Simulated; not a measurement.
Values are calculated unless marked as measured or tabulated.
All-electron atom: Ag10+ in [Ar] 3d10 4s1 4p6 4d2 (not the ground configuration). Code: a radial shooting solver on a logarithmic mesh with Libxc functionals. Model: scalar-relativistic Kohn-Sham, PBEsol, spin-polarised, spherical densities, finite nucleus; open shells are filled with parallel spins first (spin-orbit coupling, left out, can overturn this in heavy ions); Fermi nuclear charge, rms radius 4.5454 fm.

Normalised radial functions P(r) = r R(r), r in bohr:

r         3p down  4d down
0.004343   0.0253   0.0001
0.006377   0.0496   0.0003
0.009362   0.0959   0.0010
0.01363    0.1781   0.0029
0.02002    0.3206   0.0081
0.02939    0.5380   0.0218
0.04315    0.8078   0.0555
0.06284    1.0081   0.1277
0.09226    0.8954   0.2651
0.1355     0.1982   0.4613
0.1989    -0.9523   0.6154
0.292     -1.7683   0.5053
0.4252    -1.5531  -0.0208
0.6243    -0.7041  -0.7686
0.9166    -0.1438  -1.1201
1.346     -0.0100  -0.7653
1.96      -0.0002  -0.2436
2.877     0.0000  -0.0258

3p down: eigenvalue -758.82 eV, 1 radial node at r = 0.146 bohr, <r> = 0.366 bohr, 90 % of the charge inside 0.551 bohr. 4d down (empty): eigenvalue -176.51 eV, 1 radial node at r = 0.421 bohr, <r> = 1.00 bohr, 90 % of the charge inside 1.48 bohr.

The run behind this took 0.23 s of wall time on one thread (processor not recorded).
